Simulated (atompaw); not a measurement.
## Ni: PAW (atompaw) pseudisation with PBE, scalar-relativistic reference atom.

* Element: Ni
* Generator: atompaw 4.2.0.5
* Type: PAW
* Functional: PBE
* Relativity: scalar-relativistic
* Frozen core: [Ne] 3s2
* Valence charge: 16
* Reference configuration: 3p6 3d8 4s0 4p0 (charge +2)
* Partial waves: 4s (bound, empty): rc 2.05 bohr; 4s channel at -0.05 Ry: rc 2.05 bohr; 3p (bound): rc 1.25 bohr; 4p (bound, empty): rc 2.05 bohr; 3d (bound): rc 1.35 bohr; 3d channel at -1.6 Ry: rc 1.35 bohr
* Local potential: bessel scheme, radius 1.75 bohr
* Core correction: smooth core density matched at 1.25 bohr
* Augmentation charge: sinc compensation charge, radius 2.00 bohr; PAW radius 2.05 bohr; waves and projectors: custom rrkj vanderbiltortho

All-electron outer shells of the reference configuration (PBE, scalar-relativistic, ld1.x):

```csv
shell,level (eV),outermost node (bohr),outermost maximum (bohr)
3s,-130.75,0.30,0.64
3p,-91.10,0.27,0.65
3d,-28.37,–,0.63
4s,-21.65,0.91,2.02
4p,-15.02,0.99,2.44
```

Results:

- Cutoffs needed: 80 Ry and 140 Ry (the cutoffs (Ry, on a coarse ladder) from which the occupation-weighted sum of valence levels, in a spherical-Bessel basis at the reference potential, stays within 10 and 1 mRy of its value at 400 Ry)
- Ghost test: no extra level below or beside the all-electron valence levels (s, p, d, f tested) (spherical-Bessel basis up to 400 Ry, 20 bohr box)
- Lowest eigenvalue of the overlap operator: 0.44 (s channel)
- Overlap eigenvalues printed by atompaw (projector basis): 0.218, 0.317, 0.804, 49.9, 150, 875
- Share of each valence orbital outside the PAW sphere: 4s 61 %, 3p 0 %, 4p 77 %, 3d 5 %

Generation and tests took about 1.8 s on one core of a shared server CPU.
